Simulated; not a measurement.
Reactions of `[CH3][Al]([AlH2])[SiH3]`.

Gas-phase electronic energies from the program, PBE0-D4/def2-TZVP geometries. CCSD(T)/CBS adds triple-zeta CCSD(T) − MP2 to the extrapolated MP2 energy (def2 sets, frozen cores). This one scheme is used for every species. DFT in def2-TZVPP. For Br outer-core shells are correlated without core-valence functions, which leaves a few kJ/mol of doubt a bond. Scalar relativity is left out up to krypton. Each species was taken in one conformer, which may not be the lowest.

```json
{"reaction": "`[CH3][Al]([AlH2])[SiH3]` + `N[SiH2]O[SiH3]` → `[AlH2][NH][SiH2]O[SiH3]` + `[CH3][AlH][SiH3]`", "ωB97X-V (kcal/mol)": "-24.7", "HF/CBS(def2) (kcal/mol)": "-26.3", "CCSD(T)/CBS(def2) (kcal/mol)": "-24.9"}
{"reaction": "`[CH3][Al]([AlH2])[SiH3]` + `CCCO` → `C[CH]([AlH2])CO` + `[CH3][AlH][SiH3]`", "ωB97X-V (kcal/mol)": "5.7", "HF/CBS(def2) (kcal/mol)": "7.7", "CCSD(T)/CBS(def2) (kcal/mol)": "6.1"}
{"reaction": "`[CH3][Al]([AlH2])[SiH3]` + SiH₄ → `[CH3][Al]([SiH3])[SiH3]` + `[AlH3]`", "ωB97X-V (kcal/mol)": "-0.6", "HF/CBS(def2) (kcal/mol)": "0.8", "CCSD(T)/CBS(def2) (kcal/mol)": "-0.1"}
{"reaction": "`[CH3][Al]([AlH2])[SiH3]` + `CCN` → `CC[NH][AlH2]` + `[CH3][AlH][SiH3]`", "ωB97X-V (kcal/mol)": "-23.1", "HF/CBS(def2) (kcal/mol)": "-24.0", "CCSD(T)/CBS(def2) (kcal/mol)": "-23.0"}
{"reaction": "`[CH3][Al]([AlH2])[SiH3]` + `BN` → `B[NH][AlH2]` + `[CH3][AlH][SiH3]`", "ωB97X-V (kcal/mol)": "-18.6", "HF/CBS(def2) (kcal/mol)": "-21.4", "CCSD(T)/CBS(def2) (kcal/mol)": "-18.6"}
{"reaction": "`[CH3][Al]([AlH2])[SiH3]` + `[SiH3]CCBr` → `[AlH2][CH2]CBr` + `[CH3][Al]([SiH3])[SiH3]`", "ωB97X-V (kcal/mol)": "-1.2", "HF/CBS(def2) (kcal/mol)": "0.4", "CCSD(T)/CBS(def2) (kcal/mol)": "-1.0"}
{"reaction": "`[CH3][Al]([AlH2])[SiH3]` + `[NH2][AlH2]` → `[AlH2][NH][AlH2]` + `[CH3][AlH][SiH3]`", "ωB97X-V (kcal/mol)": "-22.7", "HF/CBS(def2) (kcal/mol)": "-24.7", "CCSD(T)/CBS(def2) (kcal/mol)": "-22.7"}
{"reaction": "`[CH3][Al]([AlH2])[SiH3]` + `BC` → `C[BH][AlH2]` + `[CH3][AlH][SiH3]`", "ωB97X-V (kcal/mol)": "8.5", "HF/CBS(def2) (kcal/mol)": "9.2", "CCSD(T)/CBS(def2) (kcal/mol)": "9.3"}
```

Largest T1 diagnostic: 0.013, for `[CH3][Al]([SiH3])[SiH3]`.

Wall times of runs on species here (4 to 14 atoms): PBE0-D4/def2-TZVPP single point (19 runs), 0.35 to 5.5 s each on 2 to 4 threads, plus one NVIDIA H100 GPU for one of the runs; PBE0-D4/def2-TZVP vibrational analysis (16 runs), 6 s to 3.7 min each on 2 to 4 threads, plus one NVIDIA H100 GPU for one of the runs. They ran on various AMD EPYC, Arm Neoverse and Intel Xeon processors (where recorded). Some hosts and some GPUs were shared with other jobs. The program was a development build.
